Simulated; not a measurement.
Coulomb parameter of the 6d shell of the seaborgium ion Sg3+ in the model configuration [Rn] 5f14 6d2 7p1, as a second difference U = [E(n + 1) + E(n - 1) - 2 E(n)] / (1)^2 with all orbitals relaxed. "Bare": the charge of the atom changes with n. "Screened": the 7p shell takes up the change at fixed total charge, which measures U(6d,6d) + U(7p,7p) - 2 U(6d,7p). Calculated with a radial shooting solver on a logarithmic mesh with Libxc functionals: scalar-relativistic Kohn-Sham, PBEsol, spin-unpolarised, spherical densities, finite nucleus; Fermi nuclear charge, rms radius 5.97 fm (estimated from 0.836 A^(1/3) + 0.57 fm).

case,configuration,E - E(n) (eV)
start,[Rn] 5f14 6d2 7p1,0.000
bare +1,[Rn] 5f14 6d3 7p1,-26.780
bare -1,[Rn] 5f14 6d1 7p1,37.540
screened +1,[Rn] 5f14 6d3,-9.770
screened -1,[Rn] 5f14 6d1 7p2,10.939

U(bare) = 10.761 eV, U(screened by 7p) = 1.169 eV, against the Slater integral F0(6d,6d) = 12.757 eV with frozen orbitals.

Time and hardware: 5 timed runs behind this needed 0.18 to 0.2 s of wall time each (median 0.19 s), on one thread (processor not recorded).
